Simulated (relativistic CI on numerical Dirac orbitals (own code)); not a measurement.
# Calculated levels, Ac²⁶⁺

Calculated at this level of theory: Dirac-Coulomb-Breit CI, separate exchange-only KLI orbitals for each configuration, QED by a radiative potential, unscaled Slater integrals (own radial code, finite nucleus).

Configuration list (outside the closed core [Kr] 4d10): 4f14 5s2 5p, 4f14 5s 5p2, 4f14 5s2 5d, 4f14 5s 5p 5d, 4f14 5s2 5f, 4f13 5s2 5p2, 4f14 5s 5p 5f, 4f14 5s2 5g, 4f14 5p2 5d, 4f14 5s 5d2, 4f14 5s2 6s, 4f14 5s 5p 5g, 4f14 5s2 6p, 4f13 5s2 5p 5d, 4f14 5p2 6s, 4f14 5s 5p 6s, 4f14 5s 5d 6s, 4f14 5s2 6d, 4f14 5s 5p 6p, 4f14 5p2 5g, 4f14 5p3, 4f13 5p4, 4f14 5p 5d2, 4f14 5d3, 4f14 5d2 5f, 4f13 5p2 5d2, 4f14 5p 5f2, 4f14 5d 5f2, 4f14 5f3, 4f13 5p2 5f2, 4f14 5p2 5f, 4f13 5p3 5f, 4f14 5s 5d 5f. Double excitations out of closed p, d and f shells are left out; levels of such configurations are missing from the list, as are those of other unlisted configurations, and high levels can miss mixing partners. These lack a partner that the ground configuration has and come out too high: 4f13 5s2 5p 5d, 4f14 5s2 5g, 4f14 5s2 6s, 4f14 5s2 6p, 4f14 5s2 6d.

The lowest level is 4f14 5s2 5p 2P°_1/2, with 99 % of that term; Hund's rules for 4f14 5s2 5p give 2P° with J = 1/2, in agreement.

```csv
No.,Configuration,Term,J,E (cm⁻¹),%,Landé g,Lifetime (s),jj configuration (%)
1,4f14 5s2 5p,2P°,1/2,0,99,0.663,,5p1/2 (99)
2,4f14 5s2 5p,2P°,3/2,449077,99,1.332,1.12e-06,5p3/2 (99)
3,4f14 5s 5p2,4P,1/2,486278,59,2.210,4.76e-11,5s 5p1/2^2 (97)
4,4f14 5s 5p2,4P,3/2,869779,91,1.658,2.79e-10,5s 5p1/2 5p3/2 (99)
5,4f14 5s 5p2,2D,5/2,912193,57,1.364,1.05e-10,5s 5p1/2 5p3/2 (98)
6,4f14 5s 5p2,2D,3/2,970053,64,0.980,4.17e-12,5s 5p1/2 5p3/2 (95)
7,4f14 5s 5p2,2P,1/2,983623,71,1.230,2.16e-12,5s 5p1/2 5p3/2 (96)
8,4f14 5s2 5d,2D,3/2,1256891,93,0.828,1.20e-12,5d3/2 (93)
9,4f13 5s2 5p2,2F°,7/2,1278453,36,1.141,2.92e-07,4f7/2^7 5p1/2^2 (99)
10,4f14 5s2 5d,2D,5/2,1302816,52,1.330,2.35e-11,5d5/2 (52)
11,4f13 5s2 5p2,2F°,5/2,1354335,40,0.851,1.75e-07,4f5/2^5 4f7/2^8 5p1/2^2 (99)
12,4f14 5s2 5d,2D,5/2,1383605,46,1.301,2.40e-12,5s 5p3/2^2 (52)
13,4f14 5s 5p2,2S,1/2,1431522,69,1.890,3.23e-12,5s 5p3/2^2 (98)
14,4f14 5s 5p2,2P,3/2,1449996,63,1.193,1.47e-12,5s 5p3/2^2 (95)
15,4f14 5p3,2P°,3/2,1460826,44,1.327,4.43e-12,5p3/2 (94)
16,4f14 5s 5p 5d,4F°,3/2,1645710,79,0.505,2.08e-11,5s 5p1/2 5d3/2 (98)
17,4f14 5s 5p 5d,4F°,5/2,1680026,50,1.045,3.57e-11,5s 5p1/2 5d3/2 (93)
18,4f13 5s2 5p2,4F°,9/2,1703009,54,1.247,1.13e-06,4f7/2^7 5p1/2 5p3/2 (100)
19,4f13 5s2 5p2,2F°,5/2,1709981,43,1.012,5.53e-10,4f7/2^7 5p1/2 5p3/2 (97)
20,4f13 5s2 5p2,2G°,7/2,1721542,42,1.123,1.97e-09,4f7/2^7 5p1/2 5p3/2 (99)
21,4f13 5s2 5p2,2P°,3/2,1727446,60,1.146,2.24e-10,4f7/2^7 5p1/2 5p3/2 (96)
22,4f13 5s2 5p2,2H°,11/2,1727623,65,1.151,1.10e-05,4f7/2^7 5p1/2 5p3/2 (100)
23,4f13 5s2 5p2,2D°,5/2,1733768,71,1.183,4.32e-10,4f7/2^7 5p1/2 5p3/2 (98)
24,4f13 5s2 5p2,2F°,7/2,1741345,66,1.187,2.10e-09,4f7/2^7 5p1/2 5p3/2 (99)
25,4f14 5s 5p 5d,4D°,1/2,1742211,61,0.394,1.07e-12,5s 5p1/2 5d3/2 (96)
26,4f14 5s 5p 5d,4D°,3/2,1744296,37,1.301,1.11e-12,5s 5p1/2 5d3/2 (88)
27,4f13 5s2 5p2,2G°,9/2,1746498,69,1.129,5.81e-06,4f7/2^7 5p1/2 5p3/2 (99)
28,4f14 5s 5p 5d,4P°,5/2,1765034,34,1.326,3.94e-12,5s 5p1/2 5d5/2 (94)
29,4f13 5s2 5p2,4F°,3/2,1769289,76,0.521,1.32e-09,4f5/2^5 4f7/2^8 5p1/2 5p3/2 (98)
30,4f13 5s2 5p2,4G°,7/2,1786455,42,1.053,5.05e-10,4f5/2^5 4f7/2^8 5p1/2 5p3/2 (98)
31,4f13 5s2 5p2,4G°,5/2,1792098,52,0.838,8.81e-10,4f5/2^5 4f7/2^8 5p1/2 5p3/2 (98)
32,4f14 5s 5p 5d,4F°,7/2,1792276,48,1.245,5.11e-12,5s 5p1/2 5d5/2 (93)
33,4f13 5s2 5p2,2P°,1/2,1797209,66,0.439,8.82e-11,4f5/2^5 4f7/2^8 5p1/2 5p3/2 (99)
34,4f13 5s2 5p2,2H°,9/2,1800976,61,0.996,1.07e-05,4f5/2^5 4f7/2^8 5p1/2 5p3/2 (100)
35,4f14 5s 5p 5d,2D°,3/2,1808934,30,1.205,4.20e-12,5s 5p1/2 5d5/2 (57)
36,4f14 5s 5p 5d,2F°,5/2,1812236,36,1.127,4.54e-12,5s 5p1/2 5d5/2 (84)
37,4f13 5s2 5p2,2D°,3/2,1814917,59,0.968,2.29e-11,4f5/2^5 4f7/2^8 5p1/2 5p3/2 (86)
38,4f13 5s2 5p2,2G°,7/2,1816789,59,0.986,5.61e-10,4f5/2^5 4f7/2^8 5p1/2 5p3/2 (99)
39,4f13 5s2 5p2,2F°,5/2,1820486,54,1.029,1.14e-09,4f5/2^5 4f7/2^8 5p1/2 5p3/2 (98)
40,4f14 5p3,2D°,5/2,1913127,76,1.120,2.13e-12,5p1/2 5p3/2^2 (76)
41,4f14 5p3,2D°,3/2,1919994,38,1.281,1.28e-12,5p1/2 5p3/2^2 (68)
42,4f14 5p3,2P°,1/2,1934512,94,0.663,2.36e-12,5p1/2 5p3/2^2 (94)
43,4f14 5s 5p 5d,4D°,5/2,2134563,50,1.249,1.30e-12,5s 5p3/2 5d3/2 (94)
44,4f14 5s 5p 5d,4P°,1/2,2135806,87,2.330,1.53e-12,5s 5p3/2 5d3/2 (98)
45,4f14 5s 5p 5d,4D°,3/2,2136238,42,1.334,1.40e-12,5s 5p3/2 5d3/2 (98)
46,4f14 5s 5p 5d,4F°,7/2,2144059,42,1.273,1.60e-12,5s 5p3/2 5d3/2 (78)
47,4f14 5s 5p 5d,4F°,9/2,2164905,93,1.322,1.23e-06,5s 5p3/2 5d5/2 (93)
48,4f13 5s2 5p2,4G°,11/2,2179629,65,1.206,5.34e-07,4f7/2^7 5p3/2^2 (100)
49,4f13 5s2 5p2,2F°,7/2,2181553,59,1.182,8.72e-11,4f7/2^7 5p3/2^2 (95)
50,4f13 5s2 5p2,2G°,9/2,2181915,51,1.195,5.53e-07,4f7/2^7 5p3/2^2 (93)
51,4f13 5s2 5p2,2D°,3/2,2184042,56,0.971,3.57e-11,4f7/2^7 5p3/2^2 (93)
52,4f13 5s2 5p2,2D°,5/2,2191294,48,1.136,1.94e-10,4f7/2^7 5p3/2^2 (98)
53,4f14 5s 5p 5d,2F°,5/2,2193770,46,0.911,1.89e-12,5s 5p3/2 5d3/2 (58)
54,4f14 5s 5p 5d,2D°,3/2,2197754,58,1.020,1.38e-12,5s 5p3/2 5d3/2 (57)
55,4f14 5p2 5d,2D,3/2,2222158,38,0.770,9.09e-12,5p1/2^2 5d3/2 (98)
56,4f14 5s 5p 5d,2D°,5/2,2223226,44,1.353,3.06e-12,5s 5p3/2 5d5/2 (98)
57,4f13 5s2 5p2,2F°,7/2,2231561,45,1.154,1.73e-11,4f7/2^7 5p3/2^2 (71)
58,4f14 5s 5p 5d,2D°,3/2,2235674,34,1.173,2.30e-12,5s 5p3/2 5d5/2 (45)
59,4f14 5s 5p 5d,2P°,1/2,2240686,57,0.500,1.14e-12,5s 5p3/2 5d3/2 (71)
60,4f14 5s2 5f,2F°,7/2,2242266,31,1.192,5.69e-12,5s 5p3/2 5d5/2 (40)
61,4f13 5s2 5p2,2F°,5/2,2246824,45,0.997,1.42e-10,4f5/2^5 4f7/2^8 5p3/2^2 (98)
62,4f13 5s2 5p2,4D°,3/2,2253655,43,0.947,2.69e-11,4f5/2^5 4f7/2^8 5p3/2^2 (95)
63,4f14 5s 5p 5d,2F°,7/2,2255247,68,1.152,3.47e-12,5s 5p3/2 5d5/2 (69)
64,4f13 5s2 5p2,2G°,9/2,2255894,40,1.061,5.28e-07,4f5/2^5 4f7/2^8 5p3/2^2 (99)
65,4f13 5s2 5p2,4D°,1/2,2258605,51,0.292,3.89e-12,4f5/2^5 4f7/2^8 5p3/2^2 (77)
66,4f13 5s2 5p2,2G°,7/2,2261323,29,1.058,1.67e-11,4f5/2^5 4f7/2^8 5p3/2^2 (74)
67,4f14 5s2 5f,2F°,5/2,2306799,30,0.980,1.04e-12,5f5/2 (30)
68,4f13 5s2 5p2,2F°,5/2,2308041,52,0.900,3.81e-12,4f5/2^5 4f7/2^8 5p3/2^2 (76)
69,4f14 5s 5p 5d,2P°,1/2,2310580,88,0.685,2.12e-12,5s 5p3/2 5d5/2 (90)
70,4f14 5p2 5d,2D,5/2,2330039,29,1.194,4.03e-12,5p1/2^2 5d5/2 (95)
```

Energies count from the lowest computed level; ° marks odd parity; lifetimes are radiative, by E1, M1, E2, M2, E3 decay to levels of this space only. Filled j subshells are mostly left out of the jj labels.

The mean weight of the leading LS term, summed over parents, in these 70 levels is 56 %, and that of the leading jj configuration (from the same eigenvectors) 88 %, so jj coupling describes them better and the LS labels are nominal.

At this charge energies of transitions that change n are usually good to better than 1 %, and those within a shell (Δn = 0) to a few per cent.

LS names give the leading component of a level, which can be under half, so a name can repeat, a term be missing and a line seem to break the LS rules.

Timing: the run behind this took 8.2 s of wall time on one thread of Intel Xeon Platinum 8488C (Sapphire Rapids). The host was shared with other jobs, which can slow a run.
